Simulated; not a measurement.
Values are calculated unless marked as measured or tabulated.
How relativity changes the ionisation of the thorium ion Th2+ ([Rn] 5f1 6d1) to Th3+ ([Rn] 5f1). Spin-unpolarised spherical Kohn-Sham, PBE, point nucleus unless stated (finite: rms radius 5.7848 fm), a radial shooting solver on a logarithmic mesh with Libxc functionals. A level marked "c x" has the speed of light scaled by that factor and shares open shells by 2j + 1; other Dirac levels either fill j = l - 1/2 first or share by 2j + 1.

\begin{tabular}{lrrrrr}
level & E(Th2+) (hartree) & E(Th3+) (hartree) & IE (eV) & HOMO & <r> HOMO (bohr) \\ \hline
non-rel. & -24363.1741 & -24362.4901 & 18.612 & 6d & 2.747 \\
scalar-rel. & -26446.9444 & -26446.2995 & 17.547 & 5f & 1.653 \\
scalar-rel., finite nucleus & -26432.7963 & -26432.1514 & 17.549 & 5f & 1.653 \\
Dirac, 2j+1 shares & -26535.8474 & -26535.2041 & 17.503 & 5f7/2 & 1.686 \\
Dirac, low j first & -26535.8730 & -26535.2174 & 17.839 & 5f5/2 & 1.644 \\
Dirac, 2j+1 shares, finite nucleus & -26521.4428 & -26520.7995 & 17.505 & 5f7/2 & 1.685 \\
Dirac, c x 3 & -24557.0675 & -24556.3882 & 18.486 & 6d5/2 & 2.764 \\
Dirac, c x 10 & -24380.2726 & -24379.5890 & 18.600 & 6d5/2 & 2.748 \\
\end{tabular}

NIST Atomic Spectra Database: 18.32 eV (semi-empirical). The relativistic part of the total energy of Th2+ is -2158 hartree (Dirac, 2j+1 shares, finite nucleus), 8.9 % of the non-relativistic value. Spin polarisation and multiplet splitting of open shells are left out at every level.

Beside tabulated values, note that relativity, absent from the non-relativistic runs, is large for the heavy elements, and spin-unpolarised runs miss the spin-polarisation part of the exchange energy of open shells, and scalar-relativistic runs lack spin-orbit coupling.

Timing: 16 timed runs behind this needed 0.14 to 0.27 s of wall time each (median 0.21 s), on one thread (processor not recorded).
